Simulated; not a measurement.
Question: The lawrencium ion Lr71+, configuration [Ar] 3d10 4s2 4p2. Calculated with a radial shooting solver on a logarithmic mesh with Libxc functionals: Dirac Kohn-Sham, exchange-only PBE, spin-unpolarised, spherical densities, finite nucleus; open shells fill j = l - 1/2 first; Fermi nuclear charge, rms radius 5.95 fm (estimated from 0.836 A^(1/3) + 0.57 fm). Some entries of the table are withheld. Estimate them.

| orbital | occ. | eigenvalue (eV) | <r> (bohr) | <1/r> (bohr^-1) |
|---|---|---|---|---|
| 1s1/2 | 2 | -158078.1 | 0.01143 | 152.6 |
| 2s1/2 | 2 | (1) | 0.04696 | 39.80 |
| 2p1/2 | 2 | -33822.50 | 0.03726 | 39.94 |
| 2p3/2 | 4 | -26964.92 | 0.04904 | 26.07 |
| 3s1/2 | 2 | (2) | 0.1214 | (3) |
| 3p1/2 | 2 | -11947.09 | 0.1129 | 14.45 |
| 3p3/2 | 4 | -10254.64 | 0.1326 | 10.76 |
| 3d3/2 | 4 | -9659.229 | (4) | 10.62 |
| 3d5/2 | 6 | -9335.668 | (5) | 9.980 |
| 4s1/2 | 2 | -6075.862 | 0.2410 | 6.944 |
| 4p1/2 | 2 | -5897.958 | 0.2351 | 6.877 |
| 4p3/2 | 0 | -5299.137 | 0.2628 | 5.568 |

Answer: 
(1) 2s1/2 eigenvalue (eV): -34697.20
(2) 3s1/2 eigenvalue (eV): -12343.44
(3) 3s1/2 <1/r> (bohr^-1): 14.51
(4) 3d3/2 <r> (bohr): 0.1133
(5) 3d5/2 <r> (bohr): 0.1189

Time and hardware: the run behind this took 0.07 s of wall time on one thread (processor not recorded).
